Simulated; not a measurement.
`CCCC#CCCCC` + `CC(C)(C)O` → `CCCCOC(C)(C)C` + `C#CCCC`  (substitution at a C–C bond)

Gas-phase electronic energies from the program, PBE0-D4/def2-TZVP geometries. CCSD(T)/CBS is the MP2 limit (def2-TZVPP, def2-QZVPP) plus CCSD(T) − MP2 in def2-TZVPP, frozen cores. Functionals use def2-TZVPP. HSE06 is defined as in plane-wave codes. Each species was taken in one conformer, which may not be the lowest.

```tsv
level	ΔE (kJ/mol)	difference from CCSD(T)/CBS
B97M-V	57.0	-0.9
HSE06-D4	63.7	5.8
BHLYP-D4	56.1	-1.8
CAM-B3LYP-D4	54.0	-3.9
ωB97X-V	54.8	-3.1
B2PLYP	58.2	0.3
r2SCANh	60.3	2.4
r2SCAN0	61.5	3.6
HF/def2-TZVPP	55.1	-2.8
CCSD/def2-TZVPP	55.6	-2.3
CCSD(T)/CBS	57.9	0
```

Largest T1 diagnostic among the species: 0.010.

At CCSD(T), def2-SVP lies −7.2 kJ/mol from the extrapolated value and def2-TZVPP −2.9 kJ/mol. Leaving LDA and LC-ωPBE aside and taking each functional with its dispersion term where it has one, the values spread over 9.7 kJ/mol, from CAM-B3LYP-D4 to HSE06-D4. LDA lies −3.5 kJ/mol from PBE without D4.

CCSD(T)/CBS has its own doubt, a few kJ/mol and more with outer-core shells, so smaller differences from it don't rank the levels.

Wall-clock times of runs on species here (13 to 27 atoms): LC-wPBE/def2-TZVPP single point (4 runs), 2.5 to 7 s each on 4 threads, plus one NVIDIA H100 GPU for 2 of the runs; PBE0-D4/def2-TZVP vibrational analysis, 2.6 min on 4 threads. They ran on AMD EPYC 7R13 or Arm Neoverse V1. The hosts and some GPUs were shared, and the program was a development build.
